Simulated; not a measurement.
C2H6AlFO can be A, `CC(F)[O][AlH2]`, or B, `C[CH2][Al]([OH])[F]`.

Gas-phase electronic energies from the program, PBE0-D4/def2-TZVP geometries. CCSD(T)/CBS is the MP2 limit (def2-TZVPP, def2-QZVPP) plus CCSD(T) − MP2 in def2-TZVPP, frozen cores. DFT in def2-TZVPP. B3LYP here is the variant with VWN-RPA as its local correlation; programs differ in this. One conformer a species, not always the lowest.

A:

```xyz
11

C     1.125   -0.818    0.863
C    -0.223   -0.750    0.196
F    -1.152   -0.302    1.135
O    -0.226    0.083   -0.881
Al   -0.929    1.580   -1.277
H     1.868   -1.178    0.150
H     1.414    0.177    1.206
H     1.091   -1.495    1.717
H    -0.575   -1.743   -0.111
H    -1.772    2.415   -0.240
H    -0.623    2.031   -2.757
```

B:

```xyz
11

C    -1.1240    0.3254   -0.9913
C     0.2125   -0.3950   -0.8126
Al    1.0067   -0.2671    0.9530
O     0.2349    0.5867    2.1901
F     2.4562   -0.9940    1.2801
H    -1.0350    1.3963   -0.7950
H    -1.5118    0.2095   -2.0075
H    -1.8835   -0.0563   -0.3054
H     0.9501   -0.0229   -1.5345
H     0.1102   -1.4608   -1.0520
H     0.5838    0.6782    3.0751
```

(1) Which isomer does CCSD(T)/CBS put lower? Give the gap. (Best estimate.)

(2) Give E(B) − E(A) in kcal/mol with CCSD(T)/def2-SVP, PBE0-D4, B3LYP-D4, LDA (SPW92), ωB97M-V, HF/def2-TZVPP, PBE-D4. (Estimate.)

(3) Does the order hold for the free energy at 298.15 K (harmonic terms from PBE0-D4)? (An estimate is asked.)

Largest T1 diagnostic: 0.012.

## Answers

(1) Computed: B, by 72.3 kcal/mol.

(2) The program gave: CCSD(T)/def2-SVP -62.3, PBE0-D4 -68.5, B3LYP-D4 -68.6, LDA (SPW92) -64.7, ωB97M-V -68.9, HF/def2-TZVPP -64.7, PBE-D4 -67.8. None reverses the order clearly.

(3) The program gave: Yes: G(B) − G(A) = -69.3 kcal/mol, for one conformer each. Modes under 60 cm⁻¹, often nearly free rotors, make the harmonic entropy too high.

In def2-TZVPP, CCSD(T) changes the Hartree–Fock value by −5.6 kcal/mol (the triples alone add +0.0 kcal/mol) and MP2 changes it by −9.9 kcal/mol. Leaving LDA and LC-ωPBE aside and taking each functional with its dispersion term where it has one, the values, not all of them listed here, spread over 6.5 kcal/mol, from PBE-QIDH to B97M-V. LDA lies +3.1 kcal/mol from PBE without D4.

Wall-clock times of runs on species here (11 atoms): PBE-D4/def2-TZVPP single point (2 runs), 1.9 to 2 s each; PBE0-D4/def2-TZVPP single point (2 runs), 2 to 2.1 s each; CCSD(T)/def2-SVP single point (2 runs), 3.7 to 4 s each; wB97M-V/def2-TZVPP single point (2 runs), 8.5 to 9 s each; PBE0-D4/def2-TZVP relaxation (2 runs), 32 to 57 s each; CCSD(T)/def2-TZVPP single point (2 runs), 1.9 to 2.1 min each. They ran on 4 threads of Arm Neoverse V2. The hosts were shared, and the program was a development build.
